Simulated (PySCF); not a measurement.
Isomers of C8H9F3.

All values: CAM-B3LYP/def2-SVPD (PySCF) at PBE0-D3(BJ)/def2-SVP geometries, gas phase, one conformer each. Core orbitals are frozen in the response; Δα² is half the sum of the squared differences of the principal polarisabilities.

Task: Rank by dipole moment, highest first.
A. `[CH2:1]=[CH:2][CH:3]([CH:4]=[CH2:5])/[CH:6]=[CH:7]\[C:8]([F:9])([F:10])[F:11]` with C1–C2–C3–C4 132°, C2–C3–C4–C5 -130°, C2–C3–C6–C7 117°
B. `[C@@H]12CC[C@@H](C=C1C(F)(F)F)C2`
C. `[F:1][C:2]([F:3])=[C:4]([F:5])[C@@H:6]1[CH2:7][C@H:8]2[CH2:9][CH2:10][C@@H:11]12` with C2–C4–C6–C7 -130°
D. `[CH3:1][CH2:2]/[CH:3]=[CH:4]\[C:5]#[C:6][CH2:7][C:8]([F:9])([F:10])[F:11]` with C1–C2–C3–C4 -115°

Result: B (3.13 D), A (2.57 D), C (2.25 D), D (1.76 D).

Task: Rank by HOMO energy, lowest first.
A. `[CH3:1][CH2:2]/[CH:3]=[CH:4]\[C:5]#[C:6][CH2:7][C:8]([F:9])([F:10])[F:11]` with C1–C2–C3–C4 -115°
B. `[CH2:1]=[CH:2][CH:3]([CH:4]=[CH2:5])/[CH:6]=[CH:7]\[C:8]([F:9])([F:10])[F:11]` with C1–C2–C3–C4 132°, C2–C3–C4–C5 -130°, C2–C3–C6–C7 117°
C. `[F:1][C:2]([F:3])=[C:4]([F:5])[C@@H:6]1[CH2:7][C@H:8]2[CH2:9][CH2:10][C@@H:11]12` with C2–C4–C6–C7 -130°

Result: B (-9.00 eV), C (-8.44 eV), A (-8.10 eV).

All values together:

```csv
SMILES,μ (D),HOMO (eV),LUMO (eV),α (Å³),Δα (Å³)
C=CC(C=C)/C=C\C(F)(F)F,2.57,-9.00,0.12,14.75,2.57
FC(F)(F)C1=C[C@@H]2CC[C@H]1C2,3.13,-8.92,0.60,12.94,2.18
FC(F)=C(F)[C@@H]1C[C@H]2CC[C@H]21,2.25,-8.44,1.14,13.54,4.81
CC/C=C\C#CCC(F)(F)F,1.76,-8.10,0.22,15.19,8.61
```

Conformers: `[CH2:1]=[CH:2][CH:3]([CH:4]=[CH2:5])/[CH:6]=[CH:7]\[C:8]([F:9])([F:10])[F:11]` with C1–C2–C3–C4 132°, C2–C3–C4–C5 -130°, C2–C3–C6–C7 117°; `[F:1][C:2]([F:3])=[C:4]([F:5])[C@@H:6]1[CH2:7][C@H:8]2[CH2:9][CH2:10][C@@H:11]12` with C2–C4–C6–C7 -130°; `[CH3:1][CH2:2]/[CH:3]=[CH:4]\[C:5]#[C:6][CH2:7][C:8]([F:9])([F:10])[F:11]` with C1–C2–C3–C4 -115°.

Timing: 4 timed runs behind this (TDDFT CAM-B3LYP/def2-SVPD; inputs of 20 atoms) took 43 to 98 s of wall time each, on 2 threads of various AMD EPYC and Intel Xeon processors. The hosts were shared with other jobs.
